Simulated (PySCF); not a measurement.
Order these species by their calculated properties.

Each SMILES stands for a single optimised conformer of the isolated species, non-relativistic unless stated; the electronic structure was computed with PySCF and density fitting.

The conformers computed, where there is a choice (atom-mapped SMILES and torsion angles):
- `[SiH3:1]/[CH:2]=[C:3](/[Cl:4])[SiH2:5][CH2:6][SiH3:7]`: C2–C3–Si5–C6 105°, C3–Si5–C6–Si7 -62°
- `[CH3:1][O:2][C:3](=[O:4])[c:5]1[n:6][n:7][s:8][c:9]1[Cl:10]`: C1–O2–C3–O4 0°, O2–C3–C5–N6 0°
- `[SiH3:1]/[CH:2]=[C:3](\[Cl:4])[SiH2:5][CH2:6][SiH3:7]`: C2–C3–Si5–C6 -118°, C3–Si5–C6–Si7 59°
- `[CH2:1]=[CH:2][C@@:3]1([C:4](=[O:5])[Cl:6])[CH2:7][C:8]1([CH3:9])[CH3:10]`: C1–C2–C3–C4 -101°, C2–C3–C4–O5 166°
- `[CH2:1]=[CH:2][C@@H:3]1[CH2:4][C@H:5]([C:6](=[O:7])[Cl:8])[C@H:9]1[CH3:10]`: C1–C2–C3–C4 -133°, C4–C5–C6–O7 -5°
- `[CH2:1]=[C:2]([CH3:3])[SiH2:4][Si@H:5]([SiH3:6])[Cl:7]`: C1–C2–Si4–Si5 -1°, C2–Si4–Si5–Si6 -64°
- `[CH2:1]=[CH:2]/[CH:3]=[CH:4]/[c:5]1[cH:6][cH:7][cH:8][cH:9][n:10]1`: C1–C2–C3–C4 180°, C3–C4–C5–C6 180°
- `[NH2:1][CH2:2][C:3]#[C:4][c:5]1[cH:6][cH:7][cH:8][cH:9][cH:10]1`: H–N1–C2–C3 59°, H–N1–C2–C3 -60°

The conformers of `ClC[SiH]1[SiH2]CC[SiH2]1` and `CC[C@@H]1CC[C@H](Cl)[SiH2]O1` aren't listed.

Problem. Rank by lowest singlet excitation, highest first (TDDFT B3LYP/def2-SVPD at GFN2-xTB geometries).
A. `COC(=O)c1nnsc1Cl`
B. `ClC[SiH]1[SiH2]CC[SiH2]1`
C. `[SiH3]/C=C(\Cl)[SiH2]C[SiH3]`
D. `Cl/C([SiH2]C[SiH3])=C/[SiH3]`

Solution. C (5.76 eV), D (5.58 eV), B (5.37 eV), A (3.72 eV).

Problem. Give the two extremes of that set as wavelengths.

Solution. `COC(=O)c1nnsc1Cl`: 333 nm; `[SiH3]/C=C(\Cl)[SiH2]C[SiH3]`: 215 nm.

Problem. Rank by smallest rotational constant, lowest first (GFN2-xTB).
A. `N#C[C](F)F` [radical]
B. `Cl/C(=C/[SiH3])[SiH2]C[SiH3]`
C. `C=C[C@@]1(C(=O)Cl)CC1(C)C`
D. `C=C(C)[SiH2][Si@H]([SiH3])Cl`
E. `O=C(Cl)[C@@H]1[C@H]([C@@H](C1)C=C)C`
F. `Cc1c[nH]c2ccccc12`
G. `Cc1ccc2cc[nH]c2c1`

Solution. D (0.504 GHz), E (0.555 GHz), B (0.617 GHz), C (0.748 GHz), G (0.815 GHz), F (0.870 GHz), A (2.968 GHz).

Problem. Give the two extremes of that set in cm⁻¹.

Solution. `C=C(C)[SiH2][Si@H]([SiH3])Cl`: 0.0168 cm⁻¹; `N#C[C](F)F` [doublet state]: 0.0990 cm⁻¹.

Problem. Rank by HOMO–LUMO gap, lowest first (PBE0/pcSseg-1 at GFN2-xTB geometries).
A. `c1(ncccc1)/C=C/C=C`
B. `CC[C@@H]1CC[C@H](Cl)[SiH2]O1`
C. `CC1=CC=C2C=CNC2=C1`
D. `C=C[C@@]1(C(=O)Cl)CC1(C)C`
E. `NCC#CC1=CC=CC=C1`

Solution. A (4.61 eV), C (5.63 eV), E (5.79 eV), D (6.65 eV), B (8.13 eV).

Problem. Give the two extremes of that set in kcal/mol.

Solution. `C=C/C=C/c1ccccn1`: 106 kcal/mol; `CC[C@@H]1CC[C@H](Cl)[SiH2]O1`: 187 kcal/mol.

Problem. Rank by HOMO energy, highest first (PBE0/pcSseg-1 at GFN2-xTB geometries).
A. `CC[C@@H]1CC[C@H](Cl)[SiH2]O1`
B. `C=C/C=C/c1ccccn1`
C. `NCC#Cc1ccccc1`
D. `CC1=CC=C2C=CNC2=C1`

Solution. D (-5.84 eV), B (-6.30 eV), C (-6.66 eV), A (-7.58 eV).

Problem. Rank by lowest triplet excitation (Tamm–Dancoff), lowest first (TDA B3LYP/def2-SVPD at GFN2-xTB geometries).
A. `[SiH3]/C=C(/Cl)[SiH2]C[SiH3]`
B. `COC(=O)c1nnsc1Cl`
C. `C=C(C)[SiH2][Si@H]([SiH3])Cl`
D. `ClC[SiH]1[SiH2]CC[SiH2]1`

Solution. B (3.17 eV), A (3.78 eV), C (4.35 eV), D (4.90 eV).

Problem. By how much do the two ends of that ranking differ?

Solution. By 1.73 eV, between `ClC[SiH]1[SiH2]CC[SiH2]1` and `COC(=O)c1nnsc1Cl`.

Problem. Rank by electronic spatial extent ⟨r²⟩ about the centre of nuclear charge, highest first (B3LYP/def2-SVPD at GFN2-xTB geometries).
A. `COC(=O)C1=C(Cl)SN=N1`
B. `Cl[Si@H]([SiH2]C(C)=C)[SiH3]`
C. `[SiH3]/C=C(/Cl)[SiH2]C[SiH3]`
D. `[SiH3]/C=C(\Cl)[SiH2]C[SiH3]`

Solution. B (2248 bohr²), D (2145 bohr²), C (2000 bohr²), A (1966 bohr²).

Run times: 13 timed runs behind this (inputs of 5 to 22 atoms) took 46 s to 3.2 min of wall time each (median 68 s), on one thread of various Arm Neoverse and Intel Xeon processors (where recorded). Of these: PBE0/pcSseg-1 NMR shielding (7 runs, 19 to 22 atoms), 46 s to 3.2 min each; TDDFT B3LYP/def2-SVPD (5 runs, 13 to 18 atoms), 59 s to 1.8 min each. The times give a sense of scale, and aren't a controlled comparison. Some hosts were shared, so the times are rough.
